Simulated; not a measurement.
Species: C₃H₄O, SMILES `C1=COC1` (charge 0, multiplicity 1).

Problem. Give a relaxed geometry from the program with B3LYP-D3(BJ)/def2-TZVP.

Solution. The coordinates are not unique, since the orientation is free; one set that fits is the end point of this relaxation (the atoms follow the SMILES, hydrogens last).
Cartesian coordinates (Å) in one orientation:
```xyz
8

C      0.298     0.783     0.049
C      1.034    -0.300    -0.209
O      0.034    -1.258    -0.165
C     -0.891    -0.141     0.130
H      0.463     1.839     0.156
H      2.058    -0.575    -0.414
H     -1.352    -0.286     1.107
H     -1.644    -0.063    -0.654
```
